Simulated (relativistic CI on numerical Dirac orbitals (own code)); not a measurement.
# Energy levels of Bk⁷⁶⁺

These numbers are calculated, not measured: Dirac-Coulomb-Breit CI, KLI orbitals optimised for each configuration, model QED (radiative potential, 1s self-energy scaled to tabulated hydrogen-like ionisation energies), unscaled Slater integrals (own radial code, finite nucleus).

Configurations in the expansion (outside the closed core [Ne]): 3s²3p⁶3d³, 3s²3p⁵3d⁴, 3s3p⁶3d⁴, 3s²3p⁶3d²4s, 3s²3p⁶3d²4p, 3s²3p⁶3d²4d, 3s²3p⁵3d³4s, 3s²3p⁶3d²4f, 3s²3p⁵3d³4p, 3s²3p⁶3d4s4p, 3s3p⁶3d³4s, 3s²3p⁶3d²5s, 3s3p⁶3d³4p, 3s²3p⁶3d²5p, 3p⁶3d⁴4p, 3s²3p⁶3d4p4d, 3s²3p⁶3d²5d, 3s²3p⁶3d²5f, 3s3p⁶3d²4s4p, 3p⁶3d⁵, 3p⁵3d⁶, 3p⁵3d⁵4s, 3s²3p⁶3d4s², 3s²3p⁶4s²4p, 3s²3p⁶4s²4d, 3p⁶3d⁴4s, 3p⁵3d⁴4s², 3s²3p⁶3d4s4d, 3s²3p⁶4s4p4d, 3s²3p⁶4s4d², 3s²3p⁵3d4s²4d, 3s²3p⁶3d4p², 3s²3p⁶4s4p², 3s²3p⁶4p³, 3s²3p⁶4p²4d, 3s²3p⁵3d4s4p², 3s3p⁶3d²4s², 3s3p⁶3d4s²4p, 3s3p⁶3d4s²4d. Double excitations out of closed p, d and f shells are left out; levels of such configurations are missing from the list, as are those of other unlisted configurations, and high levels can miss mixing partners. These lack a partner that the ground configuration has and come out too high: 3s²3p⁵3d³4p.

The lowest level is 3s²3p⁶3d³ ²D3/2, with 43 % of that term; Hund's rules for 3s²3p⁶3d³ give ⁴F with J = 3/2, of which the calculation keeps J, while another term leads.

```csv
No.,Configuration,Term,J,E (10³ cm⁻¹),%,Next component (%),Lifetime (s)
1,3s²3p⁶3d³,²D,3/2,0.0,43,38 ⁴F,
2,3s²3p⁶3d³,⁴F,5/2,2017.3,77,20 ²D,5.88e-09
3,3s²3p⁶3d³,⁴P,3/2,2086.7,38,35 ⁴F,7.54e-09
4,3s²3p⁶3d³,²H,9/2,2112.3,50,40 ²G,
5,3s²3p⁶3d³,²G,7/2,2130.0,51,25 ²F,1.17e-05
6,3s²3p⁶3d³,⁴P,1/2,2149.7,55,45 ²P,2.06e-08
7,3s²3p⁶3d³,²D,5/2,2445.2,53,25 ²F,1.03e-07
8,3s²3p⁵3d⁴,²P°,3/2,3348.0,20,20 ⁴D°,3.05e-11
9,3s²3p⁶3d³,⁴F,7/2,4128.4,73,25 ²G,3.58e-09
10,3s²3p⁶3d³,⁴F,9/2,4180.0,47,39 ²H,5.99e-09
11,3s²3p⁶3d³,⁴P,3/2,4255.7,40,36 ²D,3.33e-09
12,3s²3p⁶3d³,²H,11/2,4277.4,100,,1.64e-08
13,3s²3p⁶3d³,²P,1/2,4289.2,55,45 ⁴P,4.89e-09
14,3s²3p⁶3d³,⁴P,5/2,4292.1,46,35 ²D,5.74e-09
15,3s²3p⁶3d³,²F,7/2,4397.0,73,24 ²G,1.28e-08
16,3s²3p⁶3d³,²F,5/2,4415.9,49,36 ²D,9.24e-09
17,3s²3p⁶3d³,²D,3/2,4667.7,86,11 ²P,8.00e-09
18,3s²3p⁵3d⁴,⁴D°,5/2,5290.0,30,20 ⁶D°,2.75e-11
19,3s²3p⁵3d⁴,⁴P°,1/2,5379.1,27,25 ²P°,1.28e-11
20,3s²3p⁵3d⁴,²D°,3/2,5387.3,25,22 ⁴F°,4.08e-11
21,3s²3p⁵3d⁴,⁴F°,9/2,5399.1,26,23 ²G°,3.56e-11
22,3s²3p⁵3d⁴,²F°,7/2,5408.3,27,22 ⁴D°,2.98e-11
23,3s²3p⁵3d⁴,²H°,11/2,5428.6,31,29 ⁴G°,5.99e-11
24,3s²3p⁵3d⁴,²F°,7/2,5480.9,21,19 ²G°,2.26e-11
25,3s²3p⁵3d⁴,²F°,5/2,5548.0,24,24 ²D°,1.75e-11
26,3s²3p⁵3d⁴,⁴D°,3/2,5608.7,21,17 ⁴P°,1.84e-11
27,3s²3p⁵3d⁴,²G°,9/2,5633.7,32,20 ⁴F°,6.43e-11
28,3s²3p⁵3d⁴,⁴D°,5/2,5635.9,24,18 ²D°,3.95e-11
29,3s²3p⁵3d⁴,²F°,7/2,5686.9,25,24 ⁴F°,3.88e-11
30,3s²3p⁵3d⁴,⁴D°,1/2,5887.2,41,35 ²P°,2.45e-13
31,3s²3p⁵3d⁴,²F°,5/2,5933.2,41,29 ⁴G°,2.17e-13
32,3s²3p⁵3d⁴,²D°,3/2,6009.2,40,30 ⁴F°,1.94e-13
33,3s²3p⁶3d³,²G,9/2,6303.2,46,44 ⁴F,3.24e-09
34,3s²3p⁶3d³,²P,3/2,6473.9,46,35 ²D,3.15e-09
35,3s²3p⁶3d³,²D,5/2,6590.0,56,20 ²F,2.92e-09
36,3s²3p⁵3d⁴,⁶D°,7/2,7344.9,29,23 ⁶F°,1.38e-11
37,3s²3p⁵3d⁴,⁶D°,9/2,7352.4,26,15 ⁴H°,3.63e-11
38,3s²3p⁵3d⁴,⁴G°,11/2,7412.0,33,22 ⁶F°,3.39e-11
39,3s²3p⁵3d⁴,⁴P°,1/2,7419.5,32,28 ⁴D°,3.15e-11
40,3s²3p⁵3d⁴,⁴F°,3/2,7426.0,23,23 ²P°,9.01e-12
41,3s²3p⁵3d⁴,⁴I°,13/2,7451.1,46,43 ⁴H°,4.28e-11
42,3s²3p⁵3d⁴,⁶P°,5/2,7452.8,24,22 ⁴F°,2.62e-11
43,3s²3p⁵3d⁴,²K°,15/2,7471.9,56,44 ⁴I°,4.84e-05
44,3s²3p⁵3d⁴,⁴G°,11/2,7490.9,31,27 ²I°,6.76e-11
45,3s²3p⁵3d⁴,⁴F°,7/2,7492.9,22,21 ²G°,7.84e-12
```

Energies count from the lowest computed level; ° marks odd parity; lifetimes are radiative, by E1, M1, E2, M2, E3 decay to levels of this space only; some are left blank where a channel outside the calculation adds to the decay or the decay crosses a small, uncertain gap.

The mean weight of the leading LS term, summed over parents, in these 45 levels is 41 %, and that of the leading jj configuration (from the same eigenvectors) 99 %, so jj coupling describes them better and the LS labels are nominal.

At this charge energies of transitions that change n are usually good to better than 1 %, and those within a shell (Δn = 0) to a few per cent.

LS names give the leading component of a level, which can be under half, so a name can repeat, a term be missing and a line seem to break the LS rules.

Cost: the calculation behind this took 3.3 s (wall time) on one thread of Arm Neoverse V2. The host was shared with other jobs, which can slow a run.
